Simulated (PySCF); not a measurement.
**Polarisability of `N#CC1=C(S(=O)(=O)[O-])C1`**

Compound: C4H2NO3S (charge -1).
Geometry (GFN2-xTB, normal-mode sample at 1000 K, Å), atoms numbered from 1 in this order:
```
atom  x, y, z in Å
N1     2.6154   -2.3508   -1.1443
C2     1.5711   -1.7162   -0.7726
C3     0.9301   -0.7518   -0.1462
C4    -0.2057   -0.2223    0.2554
S5    -1.9237    0.3307    0.1680
O6    -1.6571    0.9579   -1.0849
O7    -2.2047    1.1280    1.3976
O8    -2.7833   -0.9216   -0.0740
C9     0.7965    0.8460    0.2092
H10    0.8632    1.6602   -0.4183
H11    1.4037    1.0490    1.1173
```

Level: CAM-B3LYP/def2-SVPD (PySCF), static field, nuclei fixed, core orbitals frozen in the response. The polarisability tensor in these axes (au):

```
x   118.79 -28.37 -14.57
y   -28.37 100.63  17.16
z   -14.57  17.16  73.60
```

Task: What are the eigenvalues, a third of the trace, and Δα (Δα² = ½Σ(αi − αj)² over the three pairs)?

Result: Principal values 65.25, 81.63 and 146.14 au; mean 97.67 au = 14.47 Å³ = 16.10 × 10⁻⁴⁰ C²·m²/J; Δα = 74.07 au (76 % of the mean).

Task: In TDDFT the mean static polarisability is Σ f/ω² over all singlet excitations (ω in hartree). How much of it do the 5 lowest give? Their energies (eV) and oscillator strengths: 3.63, 0.0058; 4.09, 0.0077; 4.35, 0.0019; 4.46, 0.0738; 5.04, 0.0011.

Result: They add up to 3.52 au, 3.6 % of the 97.67 au; the largest single term is 2.74 au, from the state at 4.46 eV. Terms in order: 0.33, 0.34, 0.08, 2.74, 0.03 au. Higher excitations give the rest. The strengths listed sum to 0.090.

Task: Give the eigenvalues of the traceless quadrupole moment Θ = ½Σq(3rr − r²1), origin at the centre of nuclear charge.

Result: -35.78, 15.98, 19.81 D·Å. The values depend on the origin, since the species is charged. The electronic extent ⟨r²⟩ about the same centre is 1469 bohr², a root-mean-square distance of 2.36 Å for the 74 electrons.

Task: What depolarisation ratio follows for Rayleigh scattering of linearly polarised light, taking the static tensor?

Result: ρ = 3Δα²/(45ᾱ² + 4Δα²) = 16457.5/(429293 + 21943.4) = 0.0365.

The geometry is no minimum: it is one classical normal-mode sample at 1000 K about the GFN2-xTB minimum, 1.73 eV above it at that level.

Timing: the TDDFT CAM-B3LYP/def2-SVPD run behind this (11 atoms in its input) took 38 s (wall time) on one thread (processor not recorded).
